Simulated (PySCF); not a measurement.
# Dipole response of Fr (francium, neutral)

[Rn] 7s1, 2S determinant. All numbers are calculated (PySCF 2.14, the spin-free X2C one-electron Hamiltonian (Gaussian nucleus), in aug-cc-pVTZ-X2C). Coupled (time-dependent) response in atomic units; α is the mean over directions.

| method | mean α (bohr³) | C₆ (like pair) | S(−4) |
| --- | --- | --- | --- |
| UHF | 529.9 | 10640 | 232800 |

S(−4) is the Cauchy moment in α(ω) = α(0) + S(−4) ω² + …

Reference α: 317.8 ± 2.4 bohr³ (recommended; Schwerdtfeger and Nagle, table of static dipole polarizabilities (2023 update)).

Hartree-Fock lies above the reference because it lacks correlation, which contracts the outer shell.

α(iu) at UHF:

| u (hartree) | α(iu) (bohr³) |
| --- | --- |
| 0 | 529.9 |
| 0.0500 | 258.0 |
| 0.100 | 110.9 |
| 0.200 | 44.09 |
| 0.300 | 27.85 |
| 0.500 | 16.49 |
| 0.750 | 10.52 |
| 1.00 | 7.319 |
| 1.50 | 4.148 |
| 2.00 | 2.696 |
| 3.00 | 1.427 |
| 5.00 | 0.6031 |

A single London oscillator, α(iu) = α/(1 + u²/ω²), gives C₆ = (3/4) ω α². Matching the computed C₆ needs ω = 4 × 10640 / (3 × 529.9²) = 0.0505 hartree.

Spin-orbit coupling, which splits the p, d and f shells strongly at this Z, is absent.
